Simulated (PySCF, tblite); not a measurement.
Isomers of C5H8O3. Computed values, GFN2-xTB/tblite, gas phase, harmonic and unscaled. Against measured fundamentals such values can be off by several per cent, at times by over 20. One conformer each.

Electronic energies: PBE0/pcSseg-1 single points on the GFN2-xTB geometries (PySCF, gas phase).

```json
{"SMILES": "O=C[C@@H]1CO[C@@H]1CO", "electronic energy, lowest = 0 (kJ/mol)": "225.3"}
{"SMILES": "C[C@H](C=O)COC=O", "electronic energy, lowest = 0 (kJ/mol)": "89.5"}
{"SMILES": "C[C@H](O)/C=C\\OC=O", "electronic energy, lowest = 0 (kJ/mol)": "143.3"}
{"SMILES": "O=C[C@@H]1CO[C@H]1CO", "electronic energy, lowest = 0 (kJ/mol)": "221.9"}
{"SMILES": "C[C@H](O)/C=C/OC=O", "electronic energy, lowest = 0 (kJ/mol)": "138.6"}
{"SMILES": "C=C(OC)C(=O)OC", "electronic energy, lowest = 0 (kJ/mol)": "150.5"}
{"SMILES": "C=COCOC(C)=O", "electronic energy, lowest = 0 (kJ/mol)": "128.8"}
{"SMILES": "CO[C@@H](C)OC=C=O", "electronic energy, lowest = 0 (kJ/mol)": "282.4"}
{"SMILES": "CC1(C)COC(=O)O1", "electronic energy, lowest = 0 (kJ/mol)": "0.0"}
```

Problem. How do GFN2-xTB zero-point energies change the relative energies?

Solution. 
| SMILES | ZPE (kJ/mol) | of it from modes above 1550 cm⁻¹ | electronic (kJ/mol) | with ZPE, lowest = 0 (kJ/mol) | lowest mode (cm⁻¹) | rings |
| --- | --- | --- | --- | --- | --- | --- |
| CC1(C)COC(=O)O1 | 333.7 | 155.9 | 0.0 | 0.0 | 49 | 1 |
| C[C@H](C=O)COC=O | 326.0 | 162.6 | 89.5 | 81.8 | 41 | 0 |
| C=COCOC(C)=O | 324.6 | 166.7 | 128.8 | 119.7 | 20i | 0 |
| C[C@H](O)/C=C/OC=O | 323.8 | 167.7 | 138.6 | 128.6 | 29 | 0 |
| C[C@H](O)/C=C\OC=O | 325.9 | 166.8 | 143.3 | 135.5 | 91 | 0 |
| C=C(OC)C(=O)OC | 323.8 | 165.4 | 150.5 | 140.5 | 39 | 0 |
| O=C[C@@H]1CO[C@H]1CO | 328.2 | 153.8 | 221.9 | 216.3 | 47 | 1 |
| O=C[C@@H]1CO[C@@H]1CO | 328.8 | 153.8 | 225.3 | 220.4 | 80 | 1 |
| CO[C@@H](C)OC=C=O | 320.9 | 156.4 | 282.4 | 269.5 | 40 | 0 |

The zero-point energies span 12.8 kJ/mol, from `CO[C@@H](C)OC=C=O` to `CC1(C)COC(=O)O1`. Slightly imaginary modes are left out of the zero-point energy: `C=COCOC(C)=O` 19.5i cm⁻¹. The order is unchanged.

Problem. And how do the electronic energies of GFN2-xTB itself compare?

Solution. `CC1(C)COC(=O)O1` 0.0; `C[C@H](C=O)COC=O` 182.8; `C=COCOC(C)=O` 176.6; `C[C@H](O)/C=C/OC=O` 212.1; `C[C@H](O)/C=C\OC=O` 212.1; `C=C(OC)C(=O)OC` 195.9; `O=C[C@@H]1CO[C@H]1CO` 270.9; `O=C[C@@H]1CO[C@@H]1CO` 272.2; `CO[C@@H](C)OC=C=O` 278.0 kJ/mol, lowest = 0. Against the energies above, taken from the same isomer `CC1(C)COC(=O)O1`, the largest difference is 93.3 kJ/mol.

Problem. What do entropy and thermal enthalpy add at 298.15 K and 1 bar (rigid rotor, harmonic oscillator, one conformer each)?

Solution. 
```csv
SMILES,point group,symmetry number,S (J/(mol K)),H − H(0) (kJ/mol),ZPE + H − H(0) − TS (kJ/mol)
CC1(C)COC(=O)O1,Cs,1,365.1,23.27,248.1
C[C@H](C=O)COC=O,C1,1,396.7,26.26,234.0
C[C@H](O)/C=C/OC=O,C1,1,402.3,27.11,230.9
C[C@H](O)/C=C\OC=O,C1,1,379.1,25.44,238.3
C=C(OC)C(=O)OC,Cs,1,402.9,27.27,230.9
O=C[C@@H]1CO[C@H]1CO,C1,1,381.5,24.35,238.8
O=C[C@@H]1CO[C@@H]1CO,C1,1,369.3,23.61,242.3
CO[C@@H](C)OC=C=O,C1,1,407.7,28.34,227.6
```

Not tabulated: `C=COCOC(C)=O` (lowest mode only 20i cm⁻¹).

Wall time of the runs with 16 atoms in the input, where recorded: PBE0/pcSseg-1 NMR shielding in PySCF (9 runs), 20 to 45 s each. They ran on one thread of Arm Neoverse N1 or Arm Neoverse V1 (where recorded). Some hosts were shared, so the times are rough.
